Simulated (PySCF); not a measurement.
Distorted geometries of Lu(NC)3

Lu(NC)3 (singlet). PySCF 2.14.0, RKS PBE0, Lu def2-SVP with ECP28, N def2-SVP, C def2-SVP; non-relativistic Hamiltonian with scalar-relativistic core potentials where named; density fitting; no spin-orbit coupling. Relaxed geometry:

```xyz
7

Lu    0.0000    0.0000    0.0000
N     2.1145    0.0000    0.0000
C     3.3013    0.0000    0.0000
N    -1.0572    1.8312    0.0000
C    -1.6506    2.8590    0.0000
N    -1.0572   -1.8312    0.0000
C    -1.6507   -2.8590    0.0000
```

Task: Order these distorted geometries by energy above the relaxed one, lowest first.
A.
```xyz
7

Lu   -0.0576    0.0716    0.0183
N     2.1976   -0.0242    0.0059
C     3.2183    0.0640   -0.0416
N    -0.8783    1.9165   -0.0030
C    -1.7385    2.8369    0.0873
N    -1.0305   -1.9140   -0.0012
C    -1.7109   -2.9507   -0.0656
```
B.
```xyz
7

Lu   -0.0800   -0.0669    0.0280
N     2.1264    0.0027    0.0192
C     3.2716   -0.0160    0.1052
N    -1.1241    1.7495    0.0151
C    -1.5929    2.9352    0.0114
N    -0.9326   -1.8222   -0.2391
C    -1.6684   -2.7823    0.0603
```
C.
```xyz
7

Lu   -0.1182    0.0560   -0.0320
N     2.0082    0.0170   -0.0010
C     3.3868    0.0066   -0.0087
N    -1.0422    1.8239   -0.0028
C    -1.6440    2.8081   -0.0422
N    -0.9353   -1.8542    0.0317
C    -1.6552   -2.8573    0.0550
```

Result: B (0.88 eV), C (1.75 eV), A (2.71 eV).

Task: Which forces (eV/Å) act in the one that lies 1.75 eV up?

Result: 
```
Lu    2.56  -1.97  -0.07
N    11.01   0.04  -0.08
C   -11.46   0.09   0.07
N     0.58  -0.99   0.18
C    -2.08   3.46  -0.13
N    -3.22  -4.18   0.11
C     2.61   3.55  -0.08
```
Forces carry noise of the integration grid, about 0.01 to 0.03 eV/Å.

Timing: 4 timed runs behind this (inputs of 7 atoms) took 6.9 to 31 s of wall time each, on 4 threads of Arm Neoverse V2. The hosts were shared with other jobs, which can slow a run.
